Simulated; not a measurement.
`OC#[C][GeH3]` + H–F → `FC#[C][GeH3]` + H₂O at 298.15 K and 1 bar (substitution at a C–O bond).

Program: an electronic-structure code. Geometries: PBE0-D4/def2-TZVP. ΔE: electronic, gas phase. CBS: MP2 limit from def2 TZ/QZ plus the TZ coupled-cluster correction, frozen cores. This one scheme is used for every species. For Ge outer-core shells are correlated without core-valence functions, which leaves a few kJ/mol of doubt a bond. Scalar relativity is left out up to krypton. One conformer a species, not always the lowest.

```json
{"species": "`OC#[C][GeH3]`", "CCSD(T)/CBS energy (Eh)": "-2229.70457", "H − E (kJ/mol)": "142.2", "S (J/(mol·K))": "340.5"}
{"species": "H–F", "CCSD(T)/CBS energy (Eh)": "-100.39570", "H − E (kJ/mol)": "33.5", "S (J/(mol·K))": "173.6"}
{"species": "`FC#[C][GeH3]`", "CCSD(T)/CBS energy (Eh)": "-2253.70460", "H − E (kJ/mol)": "109.8", "S (J/(mol·K))": "304.6"}
{"species": "H₂O", "CCSD(T)/CBS energy (Eh)": "-76.37941", "H − E (kJ/mol)": "66.4", "S (J/(mol·K))": "188.7"}
```

H − E and S are ideal-gas, rigid-rotor, harmonic terms from PBE0-D4/def2-TZVP, for one conformer and one mirror image of each species. 1 Eh = 2625.50 kJ/mol, R = 8.31446 J/(mol·K).

Task: By hand: ΔE, ΔH, ΔS and ΔG.

Result: ΔE = (-2253.70460) + (-76.37941) − (-2229.70457) − (-100.39570) = 0.01626 Eh = 42.7 kJ/mol. Δ(H − E) = 109.8 + 66.4 − 142.2 − 33.5 = 0.5, so ΔH = 43.2 kJ/mol. ΔS = 304.6 + 188.7 − 340.5 − 173.6 = -20.8 J/(mol·K). ΔG = 43.2 − 298.15 × (-20.8)/1000 = 49.4 kJ/mol.

Task: By hand: the equilibrium constant, and the temperature at which ΔG would vanish if ΔH and ΔS stayed fixed.

Result: log₁₀ K = −ΔG/(RT ln 10) = -8.7. ΔH and −TΔS have one sign here, so there is no such temperature.

ΔH outweighs TΔS. A doubt of 5 kJ/mol in ΔE shifts log₁₀ K by 0.9 here. Other conformers and mirror images would add mixing entropy, several J/(mol·K) or more a flexible species. Modes under 60 cm⁻¹, often nearly free rotors, make the harmonic entropy too high. These are equilibria of isolated gas molecules and say nothing of rates. Largest T1 diagnostic: 0.013 (customary marks: 0.02 for closed shells, 0.045 for open ones).

Wall-clock times of runs on species here (2 to 8 atoms): PBE0-D4/def2-TZVP relaxation (4 runs), 0.76 to 25 s each; PBE0-D4/def2-TZVP vibrational analysis (4 runs), 0.8 s to 2.1 min each. They ran on 2 threads of Arm Neoverse V2 or Intel Xeon 6975P-C (where recorded). Some hosts were shared with other jobs. The program was a development build.
